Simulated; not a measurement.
The numbers below are computed, except where a source is named.
Ionisation ladder of americium, from Am I to Am XII. Each ion is in the ground configuration listed by NIST, and IE = E(next ion) - E(this ion). Code: a radial shooting solver on a logarithmic mesh with Libxc functionals. Model: Dirac Kohn-Sham, PBE, spin-unpolarised, spherical densities, finite nucleus; open shells are shared between the two j in proportion to 2j + 1; Fermi nuclear charge, rms radius 5.9048 fm.

species	configuration	E (hartree)	IE, Delta-SCF (eV)	-e(HOMO) (eV)	HOMO	IE, NIST (eV)	kind	error (eV)
Am I	[Rn] 5f7 7s2	-30496.0426	6.403	1.964	5f7/2	5.974	exp.	+0.429
Am II	[Rn] 5f7 7s1	-30495.8073	11.868	8.200	5f7/2	11.7	semi-emp.	+0.168
Am III	[Rn] 5f7	-30495.3711	22.452	15.401	5f7/2	21.7	semi-emp.	+0.752
Am IV	[Rn] 5f6	-30494.5460	36.710	28.765	5f7/2	36.8	semi-emp.	-0.090
Am V	[Rn] 5f5	-30493.1969	52.416	43.753	5f7/2	50	theory	+2.416
Am VI	[Rn] 5f4	-30491.2707	69.330	60.048	5f7/2	68	theory	+1.430
Am VII	[Rn] 5f3	-30488.7229	99.456	77.468	5f7/2	95	theory	+4.456
Am VIII	[Hg] 5f3 6p5	-30485.0679	113.88	93.118	5f7/2	110	theory	+3.9
Am IX	[Hg] 5f3 6p4	-30480.8830	128.65	109.26	5f7/2	125	theory	+3.6
Am X	[Hg] 5f3 6p3	-30476.1553	143.73	125.85	5f7/2	141	theory	+2.7
Am XI	[Hg] 5f3 6p2	-30470.8733	154.04	142.89	5f7/2	163	theory	-9.0
Am XII	[Hg] 5f2 6p2	-30465.2125	175.31	162.95	6p3/2	184	theory	-8.7

Reference values: NIST Atomic Spectra Database (exp. = measured, semi-emp. = semi-empirical, theory = theoretical value adopted there). Errors are taken from the NIST values before rounding. The ionisation energy per charge of the ion left behind rises most, in proportion, at Am III ([Rn] 5f7), from 5.934 to 7.484 eV. Against the entries that are not theoretical the mean signed error is +3.0 % and the largest +7.2 %. Spin polarisation and multiplet splitting are left out, so open shells lie too high by an amount that depends on their filling. Sharing an open shell by 2j + 1 raises it above the true ground level by a part of the spin-orbit splitting, which enters the differences from NIST.

Beside tabulated values, note that spin-unpolarised runs miss the spin-polarisation part of the exchange energy of open shells.

Time and hardware: 13 timed runs behind this needed 0.17 to 2.6 s of wall time each (median 0.18 s), on one thread (processor not recorded).
